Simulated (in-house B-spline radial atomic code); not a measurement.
B3LYP (VWN-RPA) excitations of Bh VIII (Bh7+)

Method: B3LYP (VWN-RPA). Computed with an all-electron radial atomic-structure program (B-spline basis): linear response of the closed shell [Rn] 5f14 with the functional's adiabatic kernel; scalar-relativistic (spin-free one-electron X2C), finite nucleus, no spin-orbit coupling, no double excitations, S, P, D and F terms only; shells from n = 4 respond. Only terms of natural parity with L up to 3 were computed.

Spin-orbit coupling is strong here, so these LS terms don't match observed levels.

Command:
```bash
python run_td.py task.json out
```
Settings (radii: box in bohr, nucleus in fm):
```
Z                        107
electrons                100
configuration            [Rn] 5f14
hamiltonian              x2c
method                   b3lyp
box_radius               12.81
rms_radius               5.97332
intervals                68
```

Cost of the run: 4.5 s on 1 thread of Intel(R) Xeon(R) 6975P-C (Granite Rapids), on a shared host.

The lowest states, in the order of their Tamm-Dancoff energies; the method's threshold (minus the highest occupied level) is 124.97 eV. Labels give the largest channel, * marks a mixed state, and oscillator strengths are full-response dipole values. Semilocal kernels can invert the small singlet-triplet splittings of Rydberg terms. Energies in eV:

| state | full response | Tamm-Dancoff | oscillator strength |
| --- | --- | --- | --- |
| 5f → 6d 3P | 41.13 | 41.19 | - |
| 5f → 6d 3F | ? | ? | - |
| 5f → 6d 1F | 42.76 | 42.77 | - |
| 5f → 6d 1P | 43.74 | 43.90 | 0.104 |
| 6p → 6d 3P | 46.29 | 46.35 | - |
| 6p → 6d 3F | 46.75 | 46.81 | - |
| 6p → 6d 1F | 48.76 | 48.78 | - |
| 5f → 7s 3F | 49.02 | 49.03 | - |
| 5f → 7s 1F | ? | ? | - |
| 6p → 7s 3P | 54.23 | 54.24 | - |

**Question.** Where does 5f → 6d 3F lie?

**Answer.** At 41.91 eV in full response, 41.94 eV in Tamm-Dancoff.

**Question.** Where does 5f → 7s 1F lie?

**Answer.** At 49.34 eV in full response, 49.37 eV in Tamm-Dancoff.

**Question.** How large is the singlet-triplet splitting of 5f → 6d (F terms) in Tamm-Dancoff?

**Answer.** 0.83 eV, from the unrounded values.

**Question.** What polarisabilities and dispersion coefficient does the method give?

**Answer.** Dipole 2.466 bohr³, quadrupole 2.888 bohr⁵, C6 12.76 hartree·bohr⁶ for two such species.
